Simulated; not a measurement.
All-electron atom: the actinium ion Ac+ in [Rn] 7s1 7f1 (not the ground configuration). Method: Dirac Kohn-Sham, PBE, spin-unpolarised, spherical densities, point nucleus; open shells fill j = l - 1/2 first; computed with a radial shooting solver on a logarithmic mesh with Libxc functionals.

Unscreened Slater integrals over Kohn-Sham orbitals (eV). Large and small components are both included. Empty in this configuration: 7f7/2.

integral,value
"F0(7f5/2,7f5/2)",1.6715
"F2(7f5/2,7f5/2)",0.87333
"F4(7f5/2,7f5/2)",0.61320
"F0(7f5/2,7s1/2)",2.3119
"G3(7f5/2,7s1/2)",0.25658
"F0(7f5/2,6p3/2)",2.4077
"F2(7f5/2,6p3/2)",0.25416
"G2(7f5/2,6p3/2)",0.037987
"G4(7f5/2,6p3/2)",0.035359
"F0(7f5/2,6p1/2)",2.4235
"G2(7f5/2,6p1/2)",0.046501
"F0(7f5/2,7f7/2)",1.6711
"F2(7f5/2,7f7/2)",0.86981
"F4(7f5/2,7f7/2)",0.61020
"G2(7f5/2,7f7/2)",0.86949
"G4(7f5/2,7f7/2)",0.61006
"G6(7f5/2,7f7/2)",0.47169
"F0(7s1/2,7s1/2)",6.5413
"F0(7s1/2,6p3/2)",7.8409
"G1(7s1/2,6p3/2)",0.98659
"F0(7s1/2,6p1/2)",7.9748
"G1(7s1/2,6p1/2)",0.65038
"F0(7s1/2,7f7/2)",2.3195
"G3(7s1/2,7f7/2)",0.25288
"F0(6p3/2,6p3/2)",12.189
"F2(6p3/2,6p3/2)",6.6851
"F0(6p3/2,6p1/2)",12.845
"G2(6p3/2,6p1/2)",6.7216
"F0(6p3/2,7f7/2)",2.4202
"F2(6p3/2,7f7/2)",0.25976
"G2(6p3/2,7f7/2)",0.041372
"G4(6p3/2,7f7/2)",0.038235
"F0(6p1/2,6p1/2)",13.673
"F0(6p1/2,7f7/2)",2.4371
"G4(6p1/2,7f7/2)",0.045559
"F0(7f7/2,7f7/2)",1.6708
"F2(7f7/2,7f7/2)",0.86651
"F4(7f7/2,7f7/2)",0.60743
"F6(7f7/2,7f7/2)",0.46973

Timing: the calculation behind this took 0.26 s (wall time) on one thread (processor not recorded).
